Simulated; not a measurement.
## Molecular dynamics of BClH5NOSi

Input:

```yaml
crystal:
  periodic: [false, false, false]
  atoms:
    - { symbol: "N", position_ang: [-1.440749, -0.794071, -0.805432] }
    - { symbol: Si, position_ang: [-0.070805, -0.676236, 0.559183] }
    - { symbol: Cl, position_ang: [1.599568, -1.461626, -0.557404] }
    - { symbol: B, position_ang: [0.602742, 1.252389, 0.850929] }
    - { symbol: O, position_ang: [1.907452, 1.549796, 0.625185] }
    - { symbol: H, position_ang: [-1.205686, -0.957468, -1.793573] }
    - { symbol: H, position_ang: [-2.265342, -0.194069, -0.693575] }
    - { symbol: H, position_ang: [-1.340601, -1.689458, 0.290766] }
    - { symbol: H, position_ang: [-0.091033, 2.150063, 1.268642] }
    - { symbol: H, position_ang: [2.387553, 0.76948, 0.257979] }
basis:
  gaussian: { orbitals: "6-31G*" }
hamiltonian:
  xc: pbe
md:
  timestep: 0.5
  n_steps: 200
  ensemble: nve
  temperature: 100.0
  initial_velocities: maxwell_boltzmann
  seed: 4636
```

Launched with:

```bash
$ dft run input.yaml --threads 2 --pin off --max-ram 3072MiB --backend cpu --events-out ev --progress --plain --runs-dir out
```

It starts at the highest image of a converged band. Of that band: Neighbouring images differ by up to 1.2 eV, so the band resolves the path poorly. A vibrational analysis at the climbing image gives one clearly imaginary mode, 1398i cm⁻¹: a first-order saddle point.

Output, in part (one step line in 3, the closing report, with atoms numbered from 0):

```
md step     0: t =     0.00 fs  T =   100.0 K  F+E_penalty+E_count = -24679.66307175 eV  E_kin = 0.103408 eV  conserved = -24679.55966375 eV  (30 SCF iters)
md step     3: t =     1.50 fs  T =    91.7 K  F+E_penalty+E_count = -24679.65443740 eV  E_kin = 0.094872 eV  conserved = -24679.55956560 eV  (33 SCF iters)
md step     6: t =     3.00 fs  T =    77.3 K  F+E_penalty+E_count = -24679.63944060 eV  E_kin = 0.079955 eV  conserved = -24679.55948518 eV  (32 SCF iters)
md step     9: t =     4.50 fs  T =    66.6 K  F+E_penalty+E_count = -24679.62839721 eV  E_kin = 0.068870 eV  conserved = -24679.55952733 eV  (33 SCF iters)
md step    12: t =     6.00 fs  T =    56.8 K  F+E_penalty+E_count = -24679.61819528 eV  E_kin = 0.058712 eV  conserved = -24679.55948359 eV  (33 SCF iters)
md step    15: t =     7.50 fs  T =    52.7 K  F+E_penalty+E_count = -24679.61398586 eV  E_kin = 0.054545 eV  conserved = -24679.55944055 eV  (25 SCF iters)
md step    18: t =     9.00 fs  T =    57.9 K  F+E_penalty+E_count = -24679.61947397 eV  E_kin = 0.059918 eV  conserved = -24679.55955574 eV  (31 SCF iters)
md step    21: t =    10.50 fs  T =    60.4 K  F+E_penalty+E_count = -24679.62198089 eV  E_kin = 0.062425 eV  conserved = -24679.55955549 eV  (33 SCF iters)
md step    24: t =    12.00 fs  T =    59.3 K  F+E_penalty+E_count = -24679.62077346 eV  E_kin = 0.061298 eV  conserved = -24679.55947515 eV  (33 SCF iters)
md step    27: t =    13.50 fs  T =    62.8 K  F+E_penalty+E_count = -24679.62444657 eV  E_kin = 0.064920 eV  conserved = -24679.55952619 eV  (33 SCF iters)
md step    30: t =    15.00 fs  T =    66.0 K  F+E_penalty+E_count = -24679.62778231 eV  E_kin = 0.068223 eV  conserved = -24679.55955882 eV  (33 SCF iters)
md step    33: t =    16.50 fs  T =    65.9 K  F+E_penalty+E_count = -24679.62765472 eV  E_kin = 0.068184 eV  conserved = -24679.55947037 eV  (33 SCF iters)
md step    36: t =    18.00 fs  T =    71.4 K  F+E_penalty+E_count = -24679.63331445 eV  E_kin = 0.073822 eV  conserved = -24679.55949267 eV  (32 SCF iters)
md step    39: t =    19.50 fs  T =    81.0 K  F+E_penalty+E_count = -24679.64324514 eV  E_kin = 0.083740 eV  conserved = -24679.55950511 eV  (32 SCF iters)
md step    42: t =    21.00 fs  T =    95.8 K  F+E_penalty+E_count = -24679.65835580 eV  E_kin = 0.099036 eV  conserved = -24679.55931937 eV  (31 SCF iters)
md step    45: t =    22.50 fs  T =   139.1 K  F+E_penalty+E_count = -24679.70300831 eV  E_kin = 0.143886 eV  conserved = -24679.55912195 eV  (32 SCF iters)
md step    48: t =    24.00 fs  T =   238.9 K  F+E_penalty+E_count = -24679.80604905 eV  E_kin = 0.247065 eV  conserved = -24679.55898455 eV  (31 SCF iters)
md step    51: t =    25.50 fs  T =   415.3 K  F+E_penalty+E_count = -24679.98875334 eV  E_kin = 0.429475 eV  conserved = -24679.55927851 eV  (31 SCF iters)
md step    54: t =    27.00 fs  T =   633.5 K  F+E_penalty+E_count = -24680.21587385 eV  E_kin = 0.655069 eV  conserved = -24679.56080480 eV  (31 SCF iters)
md step    57: t =    28.50 fs  T =   792.2 K  F+E_penalty+E_count = -24680.37859514 eV  E_kin = 0.819242 eV  conserved = -24679.55935319 eV  (30 SCF iters)
md step    60: t =    30.00 fs  T =  1001.9 K  F+E_penalty+E_count = -24680.59786565 eV  E_kin = 1.036082 eV  conserved = -24679.56178334 eV  (31 SCF iters)
md step    63: t =    31.50 fs  T =  1053.0 K  F+E_penalty+E_count = -24680.65118478 eV  E_kin = 1.088848 eV  conserved = -24679.56233673 eV  (32 SCF iters)
md step    66: t =    33.00 fs  T =   891.1 K  F+E_penalty+E_count = -24680.48110423 eV  E_kin = 0.921511 eV  conserved = -24679.55959326 eV  (31 SCF iters)
md step    69: t =    34.50 fs  T =   831.8 K  F+E_penalty+E_count = -24680.41912673 eV  E_kin = 0.860148 eV  conserved = -24679.55897910 eV  (31 SCF iters)
md step    72: t =    36.00 fs  T =   967.2 K  F+E_penalty+E_count = -24680.56050057 eV  E_kin = 1.000166 eV  conserved = -24679.56033459 eV  (31 SCF iters)
md step    75: t =    37.50 fs  T =  1104.1 K  F+E_penalty+E_count = -24680.70508173 eV  E_kin = 1.141732 eV  conserved = -24679.56334943 eV  (31 SCF iters)
md step    78: t =    39.00 fs  T =   954.9 K  F+E_penalty+E_count = -24680.54741612 eV  E_kin = 0.987493 eV  conserved = -24679.55992280 eV  (31 SCF iters)
md step    81: t =    40.50 fs  T =   885.3 K  F+E_penalty+E_count = -24680.47543552 eV  E_kin = 0.915498 eV  conserved = -24679.55993748 eV  (32 SCF iters)
md step    84: t =    42.00 fs  T =   914.1 K  F+E_penalty+E_count = -24680.50772011 eV  E_kin = 0.945236 eV  conserved = -24679.56248430 eV  (32 SCF iters)
md step    87: t =    43.50 fs  T =   755.6 K  F+E_penalty+E_count = -24680.34074074 eV  E_kin = 0.781327 eV  conserved = -24679.55941396 eV  (31 SCF iters)
md step    90: t =    45.00 fs  T =   705.6 K  F+E_penalty+E_count = -24680.28835243 eV  E_kin = 0.729669 eV  conserved = -24679.55868333 eV  (31 SCF iters)
md step    93: t =    46.50 fs  T =   852.3 K  F+E_penalty+E_count = -24680.44265338 eV  E_kin = 0.881338 eV  conserved = -24679.56131541 eV  (31 SCF iters)
md step    96: t =    48.00 fs  T =   876.5 K  F+E_penalty+E_count = -24680.46967891 eV  E_kin = 0.906385 eV  conserved = -24679.56329354 eV  (30 SCF iters)
md step    99: t =    49.50 fs  T =   706.0 K  F+E_penalty+E_count = -24680.28780476 eV  E_kin = 0.730083 eV  conserved = -24679.55772157 eV  (31 SCF iters)
md step   102: t =    51.00 fs  T =   767.8 K  F+E_penalty+E_count = -24680.35727223 eV  E_kin = 0.793944 eV  conserved = -24679.56332821 eV  (31 SCF iters)
md step   105: t =    52.50 fs  T =   622.1 K  F+E_penalty+E_count = -24680.20379934 eV  E_kin = 0.643343 eV  conserved = -24679.56045647 eV  (31 SCF iters)
md step   108: t =    54.00 fs  T =   444.7 K  F+E_penalty+E_count = -24680.01799344 eV  E_kin = 0.459864 eV  conserved = -24679.55812959 eV  (31 SCF iters)
md step   111: t =    55.50 fs  T =   523.7 K  F+E_penalty+E_count = -24680.10097307 eV  E_kin = 0.541580 eV  conserved = -24679.55939296 eV  (31 SCF iters)
md step   114: t =    57.00 fs  T =   697.4 K  F+E_penalty+E_count = -24680.28398622 eV  E_kin = 0.721211 eV  conserved = -24679.56277494 eV  (32 SCF iters)
md step   117: t =    58.50 fs  T =   682.6 K  F+E_penalty+E_count = -24680.26432867 eV  E_kin = 0.705844 eV  conserved = -24679.55848418 eV  (31 SCF iters)
md step   120: t =    60.00 fs  T =   851.8 K  F+E_penalty+E_count = -24680.44286128 eV  E_kin = 0.880811 eV  conserved = -24679.56205047 eV  (30 SCF iters)
md step   123: t =    61.50 fs  T =   925.2 K  F+E_penalty+E_count = -24680.51930381 eV  E_kin = 0.956748 eV  conserved = -24679.56255631 eV  (30 SCF iters)
md step   126: t =    63.00 fs  T =   751.4 K  F+E_penalty+E_count = -24680.33634623 eV  E_kin = 0.777052 eV  conserved = -24679.55929386 eV  (31 SCF iters)
md step   129: t =    64.50 fs  T =   695.5 K  F+E_penalty+E_count = -24680.27827575 eV  E_kin = 0.719231 eV  conserved = -24679.55904430 eV  (30 SCF iters)
md step   132: t =    66.00 fs  T =   796.4 K  F+E_penalty+E_count = -24680.38546737 eV  E_kin = 0.823592 eV  conserved = -24679.56187533 eV  (31 SCF iters)
md step   135: t =    67.50 fs  T =   769.5 K  F+E_penalty+E_count = -24680.35655660 eV  E_kin = 0.795717 eV  conserved = -24679.56084000 eV  (30 SCF iters)
md step   138: t =    69.00 fs  T =   787.3 K  F+E_penalty+E_count = -24680.37359768 eV  E_kin = 0.814158 eV  conserved = -24679.55944008 eV  (30 SCF iters)
md step   141: t =    70.50 fs  T =   927.5 K  F+E_penalty+E_count = -24680.52252318 eV  E_kin = 0.959074 eV  conserved = -24679.56344965 eV  (31 SCF iters)
md step   144: t =    72.00 fs  T =   776.8 K  F+E_penalty+E_count = -24680.36385475 eV  E_kin = 0.803295 eV  conserved = -24679.56055936 eV  (31 SCF iters)
md step   147: t =    73.50 fs  T =   577.5 K  F+E_penalty+E_count = -24680.15615012 eV  E_kin = 0.597182 eV  conserved = -24679.55896813 eV  (31 SCF iters)
md step   150: t =    75.00 fs  T =   543.3 K  F+E_penalty+E_count = -24680.12115606 eV  E_kin = 0.561786 eV  conserved = -24679.55936991 eV  (31 SCF iters)
md step   153: t =    76.50 fs  T =   617.9 K  F+E_penalty+E_count = -24680.20027471 eV  E_kin = 0.638933 eV  conserved = -24679.56134195 eV  (31 SCF iters)
md step   156: t =    78.00 fs  T =   617.5 K  F+E_penalty+E_count = -24680.19804150 eV  E_kin = 0.638543 eV  conserved = -24679.55949831 eV  (31 SCF iters)
md step   159: t =    79.50 fs  T =   704.1 K  F+E_penalty+E_count = -24680.28879763 eV  E_kin = 0.728083 eV  conserved = -24679.56071437 eV  (31 SCF iters)
md step   162: t =    81.00 fs  T =   755.6 K  F+E_penalty+E_count = -24680.34382470 eV  E_kin = 0.781382 eV  conserved = -24679.56244263 eV  (31 SCF iters)
md step   165: t =    82.50 fs  T =   582.7 K  F+E_penalty+E_count = -24680.16259313 eV  E_kin = 0.602600 eV  conserved = -24679.55999309 eV  (31 SCF iters)
md step   168: t =    84.00 fs  T =   446.9 K  F+E_penalty+E_count = -24680.02097929 eV  E_kin = 0.462103 eV  conserved = -24679.55887580 eV  (31 SCF iters)
md step   171: t =    85.50 fs  T =   479.5 K  F+E_penalty+E_count = -24680.05672877 eV  E_kin = 0.495804 eV  conserved = -24679.56092471 eV  (31 SCF iters)
md step   174: t =    87.00 fs  T =   452.8 K  F+E_penalty+E_count = -24680.03005294 eV  E_kin = 0.468228 eV  conserved = -24679.56182461 eV  (31 SCF iters)
md step   177: t =    88.50 fs  T =   386.3 K  F+E_penalty+E_count = -24679.95740136 eV  E_kin = 0.399444 eV  conserved = -24679.55795750 eV  (31 SCF iters)
md step   180: t =    90.00 fs  T =   575.7 K  F+E_penalty+E_count = -24680.15776193 eV  E_kin = 0.595366 eV  conserved = -24679.56239617 eV  (30 SCF iters)
md step   183: t =    91.50 fs  T =   627.9 K  F+E_penalty+E_count = -24680.21053551 eV  E_kin = 0.649324 eV  conserved = -24679.56121182 eV  (32 SCF iters)
md step   186: t =    93.00 fs  T =   583.5 K  F+E_penalty+E_count = -24680.16288351 eV  E_kin = 0.603349 eV  conserved = -24679.55953450 eV  (32 SCF iters)
md step   189: t =    94.50 fs  T =   643.2 K  F+E_penalty+E_count = -24680.22471691 eV  E_kin = 0.665099 eV  conserved = -24679.55961760 eV  (31 SCF iters)
md step   192: t =    96.00 fs  T =   783.2 K  F+E_penalty+E_count = -24680.37158120 eV  E_kin = 0.809870 eV  conserved = -24679.56171075 eV  (31 SCF iters)
md step   195: t =    97.50 fs  T =   816.6 K  F+E_penalty+E_count = -24680.40410046 eV  E_kin = 0.844470 eV  conserved = -24679.55963018 eV  (30 SCF iters)
md step   198: t =    99.00 fs  T =   902.9 K  F+E_penalty+E_count = -24680.49419449 eV  E_kin = 0.933626 eV  conserved = -24679.56056881 eV  (31 SCF iters)
md step   200: t =   100.00 fs  T =   978.4 K  F+E_penalty+E_count = -24680.57316412 eV  E_kin = 1.011769 eV  conserved = -24679.56139559 eV  (29 SCF iters)
Total energy: -24680.57319519 eV, -906.9943358298 hartree
Atom 0 at    -1.459167    -0.484129    -0.922290 Å, force    -0.984385    -2.284867     3.131647 eV/Å
Atom 1 at     0.083734    -0.933544     0.877465 Å, force    -1.161584     0.189156    -0.061371 eV/Å
Atom 2 at     1.571682    -1.378168    -0.562004 Å, force     0.980249    -0.795437    -0.867395 eV/Å
Atom 3 at     0.566614     0.998821     0.534432 Å, force    -0.435756     1.224062     0.316246 eV/Å
Atom 4 at     1.769418     1.641033     0.502451 Å, force     0.458411    -0.335198     0.170766 eV/Å
Atom 5 at    -1.266336    -1.256128    -1.529496 Å, force     0.582140    -0.219937    -1.292457 eV/Å
Atom 6 at    -1.514227     0.421508    -1.289741 Å, force     0.389530     1.881883    -1.336108 eV/Å
Atom 7 at    -2.410859    -0.708782    -0.569692 Å, force     0.440774     0.251534     0.139020 eV/Å
Atom 8 at    -0.336132     1.793944     0.291318 Å, force    -0.022257    -0.037596    -0.053203 eV/Å
Atom 9 at     2.521620     1.026360     0.687662 Å, force    -0.247123     0.126401    -0.147144 eV/Å
Dipole moment:    -0.668938     0.036824    -0.375945 e Å
```

All steps were run. The conserved energy stayed within 0.4 meV per atom of its start (net change -0.17 meV per atom), so the integration is sound. The system heated up, since it started high on the potential surface and ran downhill. A run of 0.1 ps of so small a system gives no equilibrium averages. The orbitals stay closed-shell, which can raise the energy where a bond breaks towards radicals; this wasn't checked here.

The step under study would form N1–H8 and break Si2–H8. These pairs go: N1–H8 1.42 → 1.04 Å, Si2–H8 1.65 → 2.89 Å. In the last frame they stand as after the step (other bonds may differ from the relaxed reactants and products). Also parted: N1–Si2 1.94 → 2.41 Å. It ends as BClH2OSi + H3N. Pairs count as bonded within 1.25 times the sum of covalent radii (0.12 Å more for H–H).

Last frame:

```xyz
10
Properties=species:S:1:pos:R:3
N -1.459 -0.484 -0.922
Si 0.084 -0.933 0.877
Cl 1.572 -1.378 -0.562
B 0.567 0.999 0.534
O 1.769 1.641 0.502
H -1.266 -1.256 -1.530
H -1.514 0.421 -1.290
H -2.411 -0.709 -0.570
H -0.336 1.794 0.291
H 2.522 1.026 0.688
```

The run took 5.8 min on 2 threads of Arm Neoverse V1 (shared host), peak memory 0.13 GiB.
